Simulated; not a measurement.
Someone proposes this structure and relaxes it. [hexafluorodisilane]+ (intended: bonds 6 F–Si, 1 Si–Si), positions of Si2 and F8 exchanged.

```xyz
8

F      1.9046    -0.2770    -1.2362
Si    -1.9046     0.2770     1.2362
F      1.7781     1.2233     0.7580
F      1.6038    -1.2528     1.0444
Si    -1.1156     0.0647    -0.1195
F     -1.6038     1.2528    -1.0444
F     -1.7781    -1.2233    -0.7580
F      1.1156    -0.0647     0.1195
```
Charge +1, spin multiplicity 2.

The numbers are results of PBE0/def2-TZVP, unrestricted as run, not measurements.

After 32 energy evaluations the energy has fallen by 2668.6 kJ/mol and it ends as a complex of F5Si2 + F (closest contact F1···F8 3.2 Å, total charge +1). Against the start: No longer counted as bonds: F1–F8 (1.58 → 3.16 Å), F3–F8 (1.58 → 4.12 Å), F4–F8 (1.58 → 4.11 Å). Newly counted as bonds: Si2–F3 (3.83 → 1.54 Å), Si2–F4 (3.83 → 1.54 Å), Si5–F8 (2.25 → 1.55 Å). The end point (Cs): very flat minimum (lowest mode 8i cm⁻¹; its symmetry is not resolved).

Final geometry:
```xyz
8

F      3.0566    -0.5635    -3.2311
Si    -0.0244     0.1955     1.6847
F      0.3440     1.5468     2.3193
F      0.1593    -1.0090     2.6228
Si    -0.7973    -0.0176    -0.5902
F     -1.5222     1.3205    -0.8622
F     -1.7239    -1.2544    -0.5483
F      0.5079    -0.2181    -1.3951
```

Another start of this set ends 349.7 kJ/mol lower at this level (F3Si + F3Si, closest contact Si···Si 2.74 Å; D3d). At the end point <S²> = 0.75. Which piece holds the charge and spin is not read from the run. Distances between the pieces and their soft modes are only loosely converged. Bonds are judged by distance (1.2 times the sum of covalent radii, 1.32 for bridging hydrogen, 1.5 where pieces are held stiffly; atoms across a flat four-ring of two O, N, S or halogen bridges, and doubly bridged s-block atoms, are not joined).
